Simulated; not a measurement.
Harmonic frequencies (cm⁻¹) at PBE0-D4/def2-TZVP from the program: 45, 76, 112, 204, 307, 364, 435, 454, 538, 643, 668, 753, 871, 942, 980, 1026, 1180, 1200, 1231, 1344, 1396, 1665, 2536, 3088, 3501, 3612, 3832.

Each molecule was computed in one conformer, which needn't be the lowest.

Problem. Which molecule is it?
A. `B[S][GeH3]`
B. `N[CH]1[O][Al]1[BH]O`
C. `[CH3][SnH]([AlH2])[SiH3]`
D. `[NH]1[SiH2][GeH2]1`

Solution. B.

Wall times of runs on species here: PBE0-D4/def2-TZVP vibrational analysis (4 runs), 1.7 to 3.9 min each. They ran on 2 to 4 threads of Arm Neoverse V1 (where recorded). Some shared hosts; development build.
